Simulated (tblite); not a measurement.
Parent: `[CH2:1]=[CH:2][C@H:3]1[CH2:4][Si@@H:5]([OH:6])[CH2:7]1` with C1–C2–C3–C4 124°, C4–Si5–O6–H 46°, C2–C3–C4–Si5 132°, C3–C4–Si5–O6 -126°, C4–Si5–C7–C3 9°, C2–C3–C7–Si5 -132°, C5H10OSi.

Structures optimised with GFN2-xTB, isolated species. One conformer each, not checked by frequencies here.

```tsv
coordinate of the parent	value
C1=C2	1.321 Å
C2–C3	1.488 Å
C3–C4	1.552 Å
C4–Si5	1.911 Å
Si5–O6	1.628 Å
Si5–C7	1.910 Å
C3–C7	1.552 Å
C1–C2–C3	125.0°
C2–C3–C4	113.7°
C2–C3–C7	113.7°
C4–C3–C7	99.2°
C3–C4–Si5	91.3°
C4–Si5–O6	120.2°
C4–Si5–C7	76.4°
O6–Si5–C7	119.7°
C3–C7–Si5	91.3°
```

**Question.** In one relative the bonds that all share with the parent change as follows (parent's numbers): C1–C2 +0.203, C2–C3 +0.035, C3–C4 -0.003, C4–Si5 -0.001, Si5–O6 +0.001, Si5–C7 +0.001, C3–C7 -0.003 Å. Which is it?
A. `[CH:1]#[C:2][C@@H:3]1[C@H:4]([CH:5]=[CH2:6])[CH2:7][Si@@H:8]1[OH:9]` with C3–C4–C5–C6 120°, C7–Si8–O9–H -59°, C2–C3–C4–C5 20°, C3–C4–C7–Si8 -13°, C4–C7–Si8–O9 124°, C2–C3–Si8–C7 107°
B. `[CH3:1][CH2:2][C@H:3]1[CH2:4][Si@H:5]([OH:6])[CH2:7]1` with C1–C2–C3–C4 178°, C4–Si5–O6–H -45°
C. `[CH2:1]=[CH:2][C@:3]1([OH:4])[CH2:5][Si@@H:6]([OH:7])[CH2:8]1` with C1–C2–C3–O4 -7°, C2–C3–O4–H -55°, C5–Si6–O7–H 48°, C2–C3–C5–Si6 -139°, C3–C5–Si6–O7 -98°, C5–Si6–C8–C3 -15°, C2–C3–C8–Si6 139°

**Answer.** B. The changes in all of them (Å):

| SMILES | C1–C2 | C2–C3 | C3–C4 | C4–Si5 | Si5–O6 | Si5–C7 | C3–C7 |
| --- | --- | --- | --- | --- | --- | --- | --- |
| C#C[C@@H]1[C@H](C=C)C[Si@@H]1O | -0.001 | 0.000 | -0.002 | -0.003 | -0.004 | +0.021 | +0.010 |
| CC[C@H]1C[Si@H](O)C1 | +0.203 | +0.035 | -0.003 | -0.001 | +0.001 | +0.001 | -0.003 |
| C=C[C@]1(O)C[Si@@H](O)C1 | 0.000 | +0.009 | +0.004 | +0.002 | -0.004 | 0.000 | -0.001 |

Atoms are paired thus: C#C[C@@H]1[C@H](C=C)C[Si@@H]1O: C1 = C6, C2 = C5, C3 = C4, C4 = C7, Si5 = Si8, O6 = O9, C7 = C3; CC[C@H]1C[Si@H](O)C1: C1 = C1, C2 = C2, C3 = C3, C4 = C4, Si5 = Si5, O6 = O6, C7 = C7; C=C[C@]1(O)C[Si@@H](O)C1: C1 = C1, C2 = C2, C3 = C3, C4 = C5, Si5 = Si6, O6 = O7, C7 = C8.

These are computed values.

Time and hardware: 4 timed runs behind this (GFN2-xTB geometry optimisation; inputs of 17 to 19 atoms) took 0.95 to 4.8 s of wall time each, on one thread of various Arm Neoverse and Intel Xeon processors. The hosts were shared, so the times are rough.
